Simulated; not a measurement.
Results of a calculation; reference values are marked as such.
Problem. Valence configurations of the lawrencium ion Lr2+ (all share [Rn]). Level of theory: scalar-relativistic Kohn-Sham, PBEsol, spin-unpolarised, spherical densities, point nucleus (a radial shooting solver on a logarithmic mesh with Libxc functionals). Order these by energy: 5f12 7s1 7p2; 5f12 7s2 7p1; 5f13 6d1 7s0.5 7p0.5; 5f14 6d1; 5f14 7s1; 5f13 7s2; 5f12.5 6d0.5 7s2; 5f14 7p1; 5f13 7s1 7p1; 5f13 6d1 7s1.

Solution. From the lowest, in eV above it: 5f14 7s1 0.000; 5f14 6d1 2.833; 5f14 7p1 6.798; 5f13 7s2 12.654; 5f13 6d1 7s1 14.628; 5f13 6d1 7s0.5 7p0.5 18.262; 5f13 7s1 7p1 20.238; 5f12.5 6d0.5 7s2 21.707; 5f12 7s2 7p1 39.161; 5f12 7s1 7p2 47.674. NIST lists [Rn] 5f14 7s1 as the ground configuration; this level of theory agrees among the configurations tried. The energies are those of spherical spin-averaged densities, not of single terms.

Cost: 10 timed runs behind this took 0.27 to 0.29 s of wall time each (median 0.28 s), on one thread (processor not recorded).
